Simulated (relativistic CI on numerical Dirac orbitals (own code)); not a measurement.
# Md I: sensitivity of the levels to the model

Base calculation: Dirac-Coulomb-Breit CI, orbitals from a KLI potential per configuration, QED by a radiative potential, valence Slater integrals scaled by 0.85, P86 correlation energy added to each configuration.

Configuration list (outside the closed core [Rn]): 5f13.7s2, 5f13.7s.7p, 5f13.7p2, 5f13.7s.7d, 5f13.6d2, 5f14.7s, 5f13.7s.6d, 5f14.7p, 5f13.7s.8s, 5f13.7s.8p, 5f13.7s.9s, 5f13.6d.7p, 5f13.7s.6f, 5f14.6d, 5f12.7s2.6d, 5f13.7s.9p, 5f13.7s.8d, 5f13.7s.10s, 5f13.7s.7f, 5f13.7s.5g, 5f13.7s.10p, 5f12.7s2.7p, 5f14.7d, 5f13.7d2, 5f12.7s2.8p, 5f12.7s.6d2, 5f12.7s2.9s, 5f13.6d.7d, 5f12.7s2.6f, 5f14.8s, 5f12.7s2.9p, 5f12.7s2.8d, 5f12.7s2.10s. Double excitations out of closed p, d and f shells are left out; levels of such configurations are missing from the list, as are those of other unlisted configurations, and high levels can miss mixing partners. These lack a partner that the ground configuration has and come out too high: 5f12.7s2.6d, 5f12.7s2.7p, 5f12.7s2.8p, 5f12.7s2.9s, 5f12.7s2.6f.

Variants: (1) valence Slater integrals scaled by 0.75; (2) no correlation estimate; (3) configuration mixing switched off. Shifts of the energy above 5f13.7s2 2F°_7/2, in cm⁻¹, for the lowest level and the first level of each name with at least 55 % of one term (blank where a level changes its place among those of its configuration and J or its character, or is not in the variant):

| Level | Base | Δ(1) | Δ(2) | Δ(3) |
| --- | --- | --- | --- | --- |
| 5f13.7s2 2F°_7/2 | 0.0 | 0.0 | 0.0 | 0.0 |
| 5f13.7s2 2F°_5/2 | 15992.0 | -123.0 | -10.5 | +26.5 |
| 5f13.7s.7p 4G_11/2 | 20607.0 | -156.7 | -1535.4 | -2030.0 |
| 5f13.7s.7p 2D_3/2 | 21118.8 | -220.2 | -1526.1 | -2042.0 |
| 5f14.7s 2S_1/2 | 23070.5 | +732.8 | +2588.8 | +8065.8 |
| 5f13.7s.6d 4P°_5/2 | 23202.1 | +125.1 | -359.8 | -2609.3 |
| 5f12.7s2.6d 4G_11/2 | 24362.4 | +860.3 | -3042.9 | -1808.3 |
| 5f13.7s.7p 2G_9/2 | 24945.9 | -331.8 | -1908.6 | +2832.1 |
| 5f13.7s.6d 4H°_13/2 | 25083.8 | -257.9 | -330.7 | -2584.6 |
| 5f12.7s2.6d 4K_17/2 | 25303.2 | +746.0 | -3066.0 | -1917.8 |
| 5f13.7s.7p 2D_5/2 | 25333.0 | -526.1 | -1657.3 | +2216.3 |
| 5f13.7s.6d 2H°_9/2 | 25777.2 | -107.1 | -330.5 | -2739.9 |
| 5f13.7s.6d 4D°_7/2 | 26266.4 | -254.5 | -284.2 | -2629.0 |
| 5f13.7s.6d 2D°_3/2 | 26655.0 | -364.3 | -339.5 | -2675.6 |

Correlation outside the listed configurations is missing or only estimated: errors of thousands of cm⁻¹ between configurations and terms are usual at this charge. Rates and lifetimes follow the computed energies and can be off by large factors. The fine structure of a lone outer electron comes out too small, for d and f at times inverted, and misplaced configurations move strength between like terms.

Ionisation energy from the two ground configurations alone: base 6.084 eV; valence Slater integrals scaled by 0.75 6.086 eV; no correlation estimate 5.331 eV. The NIST ASD value (semi-empirical) is 6.58 eV. The gap of more than 2 % comes from missing correlation, or from a tabulated value that is itself an estimate.

LS names give the leading component of a level, which can be under half, so a name can repeat, a term be missing and a line seem to break the LS rules.

Time and hardware: 4 timed runs behind this needed 10 s of wall time each, on one thread of Intel Xeon Platinum 8375C (Ice Lake). The hosts were shared with other jobs, which can slow a run.
